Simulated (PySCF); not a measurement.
BClGeH4O, SMILES Cl[B]([GeH3])O. Atoms are numbered in the order given.

```xyz
8

B      0.4627     0.6862     0.0000
Cl    -0.7743     1.9780     0.0000
Ge    -0.1329    -1.3027     0.0000
H     -1.0000    -1.5991     1.2430
H     -1.0000    -1.5991    -1.2430
H      1.0671    -2.2726     0.0000
O      1.7636     1.0161     0.0000
H      1.9254     1.9727     0.0000
```

Coordinates come from a B3LYP-D3(BJ)/def2-SVP optimisation. The structure was generated by enumeration, and PubChem lists no compound with its InChIKey, so it may never have been made. The values are those of a single conformer.

The numbers are results of B3LYP/def2-TZVP (PySCF), not measurements.

ESP charges are fitted to the potential on shells at 1.4 to 2.0 van der Waals radii. Atomic charges (e):

| atom | ESP fit | IAO | meta-Löwdin | Löwdin | Mulliken |
|---|---|---|---|---|---|
| B1 | 0.32 | 0.16 | ? | -1.22 | 0.25 |
| Cl2 | -0.18 | -0.12 | -0.12 | 0.51 | -0.17 |
| Ge3 | 0.14 | 0.32 | 0.22 | 0.42 | -0.02 |
| H4 | -0.06 | -0.08 | ? | -0.05 | -0.02 |
| H5 | -0.06 | -0.08 | ? | -0.05 | -0.02 |
| H6 | -0.04 | -0.08 | ? | -0.05 | -0.02 |
| O7 | -0.52 | -0.50 | -0.46 | 0.21 | -0.34 |
| H8 | 0.40 | 0.37 | ? | 0.21 | 0.33 |

Q: Some entries are withheld; supply them. (Estimate from the structure and the level; the computed values follow.)

A: 
- B1, meta-Löwdin: 0.17
- H4, meta-Löwdin: -0.05
- H5, meta-Löwdin: -0.05
- H6, meta-Löwdin: -0.06
- H8, meta-Löwdin: 0.36
